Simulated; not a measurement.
Reactions of CH5FSeSi (`FC[Se][SiH3]`).

Gas-phase electronic energies from the program, PBE0-D4/def2-TZVP geometries. CBS: MP2 limit from def2 TZ/QZ plus the TZ coupled-cluster correction, frozen cores. This one scheme is used for every species. DFT in def2-TZVPP. For Ge, Se outer-core shells are correlated without core-valence functions, which leaves a few kJ/mol of doubt a bond. Scalar relativity is left out up to krypton. Each species was taken in one conformer, which may not be the lowest. Close contacts that the SMILES don't draw, and that count in the energies: H···Al 1.95 Å in `CB[NH][AlH2]`.

| reaction | CCSD(T)/CBS(def2) (eV) |
| --- | --- |
| `FC[Se][SiH3]` + `BC=C` → `B/C=C/[Se][SiH3]` + `CF` | -0.19 |
| `FC[Se][SiH3]` + `C[SiH3]` → `[SiH3]C[Se][SiH3]` + `CF` | ? |
| `FC[Se][SiH3]` + `CBOC(C)=O` → `CB[Se]CF` + `CC(=O)O[SiH3]` | -0.03 |
| `FC[Se][SiH3]` + GeH₄ → `[SiH3][Se][GeH3]` + `CF` | -1.11 |
| `FC[Se][SiH3]` + `CB[NH][AlH2]` → `[AlH2][Se][SiH3]` + `CBNCF` | -0.68 |
| `FC[Se][SiH3]` + `S[SiH2]Cl` → `FCS[SiH2]Cl` + `[SiH3][SeH]` | 0.01 |
| `FC[Se][SiH3]` + `OCS` → `FCOCS` + `[SiH3][SeH]` | ? |
| `FC[Se][SiH3]` + `BC1=C[SiH2]O1` → `[SiH3]C1=C[SiH2]O1` + `B[Se]CF` | ? |
| `FC[Se][SiH3]` + `O[SiH2][AlH2]` → `O[SiH2][Se][SiH3]` + `F[CH2][AlH2]` | -1.10 |
| `FC[Se][SiH3]` + `BN` → `B[Se]CF` + `N[SiH3]` | 0.69 |

(1) Fill in the missing values. (Best estimate.)

Largest T1 diagnostic: 0.014, for `CC(=O)O[SiH3]`.

Results:

(1) Computed: `FC[Se][SiH3]` + `C[SiH3]` → `[SiH3]C[Se][SiH3]` + `CF`: +0.06 eV; `FC[Se][SiH3]` + `OCS` → `FCOCS` + `[SiH3][SeH]`: -0.11 eV; `FC[Se][SiH3]` + `BC1=C[SiH2]O1` → `[SiH3]C1=C[SiH2]O1` + `B[Se]CF`: -0.17 eV.

Wall times of runs on species here (5 to 13 atoms): PBE0-D4/def2-TZVPP single point (27 runs), 0.55 to 5 s each; PBE0-D4/def2-TZVP relaxation (26 runs), 2.5 to 97 s each; PBE0-D4/def2-TZVP vibrational analysis (20 runs), 7.5 s to 2.8 min each; CCSD(T)/def2-TZVPP single point (27 runs), 1.5 s to 6.8 min each. They ran on 2 to 4 threads of various AMD EPYC, Arm Neoverse and Intel Xeon processors (where recorded). Some hosts were shared, so the times are rough. The program was a development build.
